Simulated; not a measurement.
Isoelectronic series with 7 electrons, all held in the configuration [He] 2s2 2p3, which need not be the ground one along the series. Method: scalar-relativistic Kohn-Sham, SCAN, spin-polarised, spherical densities, finite nucleus; open shells are filled with parallel spins first (spin-orbit coupling, left out, can overturn this in heavy ions); meta-GGA in the generalised Kohn-Sham scheme; Fermi nuclear charge, rms radius of each element as measured or else 0.836 A^(1/3) + 0.57 fm; computed with a radial shooting solver on a logarithmic mesh with Libxc functionals. Total energies (hartree) and mean radii <r> (bohr):

\begin{tabular}{lrrr}
ion & E (hartree) & 2p up & 2s down \\ \hline
No95+ & -19382.8672 & 0.04541 & 0.04769 \\
Lr96+ & -19852.6949 & 0.04486 & 0.04693 \\
Rf97+ & -20332.4200 & 0.04431 & 0.04617 \\
Sg99+ & -21321.3557 & 0.04325 & 0.04468 \\
Bh100+ & -21831.1617 & 0.04274 & 0.04395 \\
Hs101+ & -22351.8601 & 0.04223 & 0.04323 \\
Mt102+ & -22882.3750 & 0.04173 & 0.04252 \\
Ds103+ & -23424.5258 & 0.04124 & 0.04182 \\
Rg104+ & -23979.1149 & 0.04076 & 0.04112 \\
Fl107+ & -25715.8351 & 0.03936 & 0.03907 \\
Mc108+ & -26321.5651 & 0.03891 & 0.03840 \\
Lv109+ & -26940.5126 & 0.03846 & 0.03774 \\
Og111+ & -28223.4168 & 0.03760 & 0.03643 \\
\end{tabular}

Time and hardware: 13 timed runs behind this needed 0.1 to 0.13 s of wall time each (median 0.1 s), on one thread (processor not recorded).
